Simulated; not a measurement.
All-electron atom: Sg+ in [Rn] 5f14 6d3 7s2.

Method: scalar-relativistic Kohn-Sham, HCTH/407, spin-polarised, spherical densities, finite nucleus; open shells are filled with parallel spins first (spin-orbit coupling, left out, can overturn this in heavy ions); Fermi nuclear charge, rms radius 5.97 fm (estimated from 0.836 A^(1/3) + 0.57 fm); computed with a radial shooting solver on a logarithmic mesh with Libxc functionals.

Energy parts (eV):
| part | energy |
|---|---|
| total | -1101325.33 |
| kinetic | 1394761.37 |
| electron-nucleus | -2877819.99 |
| Hartree | 398970.36 |
| exchange-correlation | -17237.07 |

Orbitals (lengths in bohr, moments of r in powers of bohr):
orbital,occ.,eigenvalue (eV),<r^4>,<r>,<r^2>,<1/r>
1s up,1,-165662.1,8.809e-08,0.01087,0.0001703,163.1
1s down,1,-165662.1,8.809e-08,0.01087,0.0001703,163.1
2s up,1,-32864.26,0.00001113,0.04559,0.002493,38.55
2s down,1,-32864.19,0.00001113,0.04559,0.002493,38.55
2p up,3,-25632.08,0.00001216,0.04465,0.002455,29.09
2p down,3,-25632.02,0.00001216,0.04465,0.002455,29.09
3s up,1,-8675.092,0.0003926,0.1184,0.01609,13.93
3s down,1,-8675.069,0.0003926,0.1184,0.01609,13.93
3p up,3,-6727.105,0.0005373,0.1262,0.01853,11.35
3p down,3,-6727.081,0.0005373,0.1262,0.01853,11.35
3d up,5,-5400.564,0.0004260,0.1159,0.01567,10.32
3d down,5,-5400.519,0.0004260,0.1159,0.01567,10.32
4s up,1,-2401.287,0.007431,0.2530,0.07223,6.112
4s down,1,-2401.236,0.007431,0.2530,0.07223,6.112
4p up,3,-1768.693,0.01136,0.2794,0.08864,5.118
4p down,3,-1768.644,0.01136,0.2794,0.08863,5.118
4d up,5,-1262.984,0.01382,0.2884,0.09550,4.601
4d down,5,-1262.925,0.01382,0.2884,0.09550,4.601
4f up,7,-771.5965,0.01314,0.2758,0.08790,4.256
4f down,7,-771.5418,0.01314,0.2758,0.08790,4.256
5s up,1,-589.9784,0.1134,0.5054,0.2856,2.869
5s down,1,-589.8519,0.1134,0.5054,0.2856,2.869
5p up,3,-382.8965,0.1998,0.5788,0.3759,2.393
5p down,3,-382.8002,0.1998,0.5788,0.3759,2.392
5d up,5,-204.0204,0.3636,0.6605,0.4948,2.027
5d down,5,-203.9380,0.3625,0.6603,0.4944,2.027
5f up,7,-40.1674,1.431,0.8597,0.8771,1.526
5f down,7,-39.8358,1.356,0.8531,0.8606,1.534
6s up,1,-100.8177,2.415,1.080,1.302,1.245
6s down,1,-100.1349,2.350,1.074,1.287,1.253
6p up,3,-50.5573,6.539,1.367,2.098,0.9511
6p down,3,-49.0045,6.252,1.351,2.051,0.9639
6d up,3,-12.9596,46.77,2.114,5.186,0.6030
6d down,0,-10.6225,60.74,2.190,5.683,0.5926
7s up,1,-15.0111,104.8,2.733,8.376,0.4619
7s down,1,-13.0334,136.5,2.892,9.441,0.4352

The highest occupied level is 6d up at -12.960 eV. Spin moment in Bohr magnetons: 3. Summed over all electrons, <r^2> = 71.53 bohr^2, which gives a Langevin (diamagnetic) susceptibility term of -56.7 x 10^-6 cm^3/mol. The density falls to 0.001 e/bohr^3 at r = 4.44 bohr.

Cost: the calculation behind this took 0.37 s of wall time on one thread (processor not recorded).
